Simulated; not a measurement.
Reactions of H₈OSSi₃, SMILES `O[SiH2]S[SiH2][SiH3]`.

Calculated with an electronic-structure code (gas phase, PBE0-D4/def2-TZVP geometries, no zero-point term in ΔE). CCSD(T)/CBS adds triple-zeta CCSD(T) − MP2 to the extrapolated MP2 energy (def2 sets, frozen cores). This one scheme is used for every species, atoms too. Functionals use def2-TZVPP. Open shells (•) are unrestricted, without spin–orbit coupling. Spin–orbit coupling would lower the free atoms: a little for O, S, Si. def2 core potentials past Kr. Bonds to Te are less sure, by a few kJ/mol each and by 10 to 20 or more in all where they break to atoms, as the def2 sets lack core-valence functions. One conformer a species, not always the lowest.

| reaction | PBE-D4 (kJ/mol) | ωB97M-V (kJ/mol) | CCSD(T)/CBS(def2) (kJ/mol) |
| --- | --- | --- | --- |
| `O[SiH2]S[SiH2][SiH3]` + `C[SiH2][TeH]` → `C[SiH2][Te][SiH3]` + `O[SiH2]S[SiH3]` | -53 | -64 | -65 |
| `O[SiH2]S[SiH2][SiH3]` → `O[SiH]` + `[SiH3][SiH2]S` | 257 | 252 | 261 |
| `O[SiH2]S[SiH2][SiH3]` → 8 H• + O• + S• + 3 Si• | 4092 | 4126 | 4132 |
| `O[SiH2]S[SiH2][SiH3]` + `B[SiH2]N` → `B[SiH2]N[SiH3]` + `O[SiH2]S[SiH3]` | -33 | -57 | -53 |
| `O[SiH2]S[SiH2][SiH3]` + `S[SiH]1CO1` → `[SiH3]S[SiH]1CO1` + `O[SiH2]S[SiH3]` | -48 | -63 | -61 |
| `O[SiH2]S[SiH2][SiH3]` + `[CH2]1[NH][AlH]1` → `[SiH3][SiH2][N]1[CH2][AlH]1` + `O[SiH2]S` | 2 | -7 | -6 |
| `O[SiH2]S[SiH2][SiH3]` + NH₃ → `N[SiH2][SiH3]` + `O[SiH2]S` | 32 | 22 | 26 |

Largest T1 diagnostic: 0.016, for `O[SiH]`.

Wall times of runs on species here (4 to 13 atoms): PBE-D4/def2-TZVPP single point (15 runs), 0.4 to 6 s each; B97M-V/def2-TZVPP single point (11 runs), 1.1 to 15 s each; PBE0-D4/def2-TZVP relaxation (15 runs), 2.1 s to 2.4 min each; PBE0-D4/def2-TZVP vibrational analysis (10 runs), 6 s to 2.9 min each. They ran on 2 to 4 threads of various AMD EPYC, Arm Neoverse and Intel Xeon processors (where recorded). Some hosts were shared, and the program was a development build.
